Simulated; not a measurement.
## What each rung costs, and what it gives

Saddle point of C2H8OSi, closed shell (C₂H₈OSi (CC[SiH2]O) → SiH₄O ([OH][SiH3]) + C₂H₄ (C=C); bonds formed: Si1–H4; bonds broken: Si1–C2, C3–H4), PBE0-D4/def2-TZVP structure:

```csv
atom,x (Å),y (Å),z (Å)
Si1,0.4418,0.7459,-0.3361
C2,-0.0044,-1.3577,0.0379
C3,-1.1525,-0.7207,0.5172
H4,-1.0055,0.8669,0.3299
H5,-0.1576,0.4524,-1.6574
H6,1.0531,0.6463,1.0204
O7,1.4455,1.9355,-0.9404
H8,0.7250,-1.7312,0.7436
H9,-0.0390,-1.8556,-0.9215
H10,-2.0591,-0.7128,-0.0777
H11,-1.2960,-0.5874,1.5838
H12,2.0488,2.3183,-0.2999
```

Barriers are electronic and count from the start structure reached by relaxing down the imaginary mode.

Computed with an electronic-structure code (basis: as named in each row); correlated methods freeze the cores. B3LYP uses VWN-RPA correlation. Extrapolation: Hartree–Fock as exp(−7.88 √X), correlation as X^−2.97.

Times are rough, for one single point on 4 threads of a shared host (Arm Neoverse V1).

The estimate by CCSD(T) at an estimated basis limit (MP2 extrapolated from triple and quadruple zeta, plus CCSD(T) − MP2 in triple zeta) is 72.75 kcal/mol.

```json
{"method": "HF", "basis": "STO-3G", "time (s)": "under 1", "barrier (kcal/mol)": "148.32", "method less estimate": "75.58"}
{"method": "PBE-D4", "basis": "STO-3G", "time (s)": "under 1", "barrier (kcal/mol)": "98.26", "method less estimate": "25.51"}
{"method": "SPW92", "basis": "def2-SVP", "time (s)": "under 1", "barrier (kcal/mol)": "61.97", "method less estimate": "-10.78"}
{"method": "B3LYP-D4", "basis": "6-31G", "time (s)": "under 1", "barrier (kcal/mol)": "77.85", "method less estimate": "5.10"}
{"method": "PBE-D4", "basis": "def2-SVP", "time (s)": "under 1", "barrier (kcal/mol)": "64.88", "method less estimate": "-7.86"}
{"method": "PBE0-D4", "basis": "def2-SVP", "time (s)": "under 1", "barrier (kcal/mol)": "71.40", "method less estimate": "-1.35"}
{"method": "SPW92", "basis": "def2-TZVPP", "time (s)": "1", "barrier (kcal/mol)": "59.51", "method less estimate": "-13.23"}
{"method": "PBE-D4", "basis": "def2-TZVPP", "time (s)": "2", "barrier (kcal/mol)": "62.59", "method less estimate": "-10.15"}
{"method": "BLYP-D4", "basis": "def2-TZVPP", "time (s)": "2", "barrier (kcal/mol)": "66.09", "method less estimate": "-6.66"}
{"method": "B3LYP-D4", "basis": "def2-TZVPP", "time (s)": "2", "barrier (kcal/mol)": "71.08", "method less estimate": "-1.66"}
{"method": "BHLYP-D4", "basis": "def2-TZVPP", "time (s)": "2", "barrier (kcal/mol)": "78.37", "method less estimate": "5.62"}
{"method": "PBE0-D4", "basis": "def2-TZVPP", "time (s)": "3", "barrier (kcal/mol)": "69.04", "method less estimate": "-3.71"}
{"method": "CAM-B3LYP-D4", "basis": "def2-TZVPP", "time (s)": "3", "barrier (kcal/mol)": "74.46", "method less estimate": "1.72"}
{"method": "wB97M-V", "basis": "def2-SVP", "time (s)": "4", "barrier (kcal/mol)": "73.85", "method less estimate": "1.10"}
{"method": "CCSD(T)", "basis": "def2-SVP", "time (s)": "4", "barrier (kcal/mol)": "76.72", "method less estimate": "3.97"}
{"method": "r2SCAN-D4", "basis": "def2-TZVPP", "time (s)": "4", "barrier (kcal/mol)": "66.91", "method less estimate": "-5.83"}
{"method": "r2SCAN0-D4", "basis": "def2-TZVPP", "time (s)": "4", "barrier (kcal/mol)": "71.33", "method less estimate": "-1.41"}
{"method": "RPA on PBE", "basis": "def2-TZVPP", "time (s)": "5", "barrier (kcal/mol)": "71.67", "method less estimate": "-1.08"}
{"method": "PBE-QIDH", "basis": "def2-TZVPP", "time (s)": "5", "barrier (kcal/mol)": "73.32", "method less estimate": "0.58"}
{"method": "B2PLYP", "basis": "def2-TZVPP", "time (s)": "6", "barrier (kcal/mol)": "72.41", "method less estimate": "-0.34"}
{"method": "wB97X-V", "basis": "def2-TZVPP", "time (s)": "7", "barrier (kcal/mol)": "74.29", "method less estimate": "1.55"}
{"method": "wB97M-V", "basis": "def2-TZVPP", "time (s)": "8", "barrier (kcal/mol)": "71.41", "method less estimate": "-1.34"}
{"method": "B97M-V", "basis": "def2-TZVPP", "time (s)": "9", "barrier (kcal/mol)": "68.99", "method less estimate": "-3.76"}
{"method": "MP2", "basis": "def2-QZVPP", "time (s)": "22", "barrier (kcal/mol)": "72.91", "method less estimate": "0.17"}
{"method": "CCSD(T)", "basis": "def2-TZVPP", "time (s)": "120", "barrier (kcal/mol)": "72.66", "method less estimate": "-0.08"}
```

All methods are single points on the PBE0-D4 structures.

The T1 diagnostic stays at or below 0.016.

Labels in which every atom is bracketed show which atoms are joined, not bond orders.
